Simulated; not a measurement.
Reactions of ClF$_{2}$H$_{3}$SiSn (`[F][Sn]([F])([SiH3])[Cl]`).

Isolated molecules relaxed with PBE0-D4/def2-TZVP; ΔE leaves out vibrations. CCSD(T)/CBS adds triple-zeta CCSD(T) − MP2 to the extrapolated MP2 energy (def2 sets, frozen cores). This one scheme is used for every species, atoms too. Open shells (•) are unrestricted, without spin–orbit coupling. Spin–orbit coupling would lower the free atoms: a little for Cl. Elements past krypton have def2 core potentials. Bonds to Br, Ga, Ge, I, Mg, Sn are less sure, by a few kJ/mol each and by 10 to 20 or more in all where they break to atoms, as the def2 sets lack core-valence functions. Scalar relativity is left out up to krypton. Each species was taken in one conformer, which may not be the lowest.

Question: Order these by ΔE at CCSD(T)/CBS, lowest first. (Estimate.)
A. `[F][Sn]([F])([SiH3])[Cl]` + `CB(N)Cl` → `[F][Sn]([F])([Cl])[Cl]` + `CB(N)[SiH3]`
B. `[F][Sn]([F])([SiH3])[Cl]` + `[CH3][Al]([OH])[OH]` → `[CH3][Sn]([F])([F])[Cl]` + `[OH][Al]([OH])[SiH3]`
C. `[F][Sn]([F])([SiH3])[Cl]` + `[CH3][Ga]([CH3])[F]` → `[CH3][Ga]([F])[SiH3]` + `[CH3][Sn]([F])([F])[Cl]`
D. `[F][Sn]([F])([SiH3])[Cl]` + `[NH2][Mg][OH]` → `[OH][Sn]([F])([F])[SiH3]` + `[NH2][Mg][Cl]`
E. `[F][Sn]([F])([SiH3])[Cl]` + `CI` → `[F][SnH]([F])[SiH3]` + `ClCI`
F. `[F][Sn]([F])([SiH3])[Cl]` → Cl• + `[F][Sn]([F])[SiH3]`•
G. `[F][Sn]([F])([SiH3])[Cl]` + `[GeH3][CH2]CBr` → `[F][Sn]([F])([Cl])[Br]` + `[SiH3]C[CH2][GeH3]`

Answer: G (-18.9 kcal/mol), D (-5.9 kcal/mol), C (+3.8 kcal/mol), B (+7.6 kcal/mol), A (+20.2 kcal/mol), E (+42.6 kcal/mol), F (+91.8 kcal/mol).

Largest T1 diagnostic: 0.018, for `[F][Sn]([F])[SiH3]`•.

Wall times of runs on species here (5 to 14 atoms): PBE0-D4/def2-TZVP relaxation (19 runs), 3.8 to 54 s each on 2 to 4 threads, plus one NVIDIA H100 GPU for 3 of the runs; PBE0-D4/def2-TZVP vibrational analysis (16 runs), 15 s to 4.3 min each on 2 to 4 threads. They ran on various AMD EPYC, Arm Neoverse and Intel Xeon processors (where recorded). Some hosts and some GPUs were shared with other jobs. The program was a development build.
